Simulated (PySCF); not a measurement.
# Computed vibrations of [Ra(H2O)]2+

[Ra(H2O)]2+ (singlet). PySCF 2.14.0, RKS PBE0, Ra CRENBL with ECP78, O def2-SVP, H def2-SVP; non-relativistic Hamiltonian with scalar-relativistic core potentials where named; density fitting; no spin-orbit coupling. Central differences of gradients.

```xyz
4

Ra    0.0000    0.0000   -0.2023
O     0.0000    0.0000    2.4712
H     0.7616    0.0000    3.0776
H    -0.7616    0.0000    3.0776
```

Run from Python with OMP_NUM_THREADS=2. Where DIIS fails, smearing, a level shift and second-order steps follow.
It took 11 s on 2 threads of Intel(R) Xeon(R) Platinum 8375C CPU @ 2.90GHz (Ice Lake), with other jobs on the host.

Task: What are the harmonic wavenumbers and infrared intensities?

Result: Modes are labelled in C2v; negative numbers are unstable modes, those under 60 cm⁻¹ near the noise; a finer grid moves soft modes by up to 10 cm⁻¹.
| cm⁻¹ | km/mol | symmetry |
| --- | --- | --- |
| 279 | 10.6 | a1 |
| 511 | 82.1 | b2 |
| 554 | 343.9 | b1 |
| 1685 | 97.0 | a1 |
| 3761 | 230.6 | a1 |
| 3814 | 252.0 | b2 |

Task: Is this a minimum?

Result: Yes. Ideal gas at 298.15 K and 1 bar: S = 272.4 J/(mol K), Cp = 50.4 J/(mol K), H − H(0 K) = 12.2 kJ/mol (rigid rotor, harmonic modes, spin degeneracy alone).
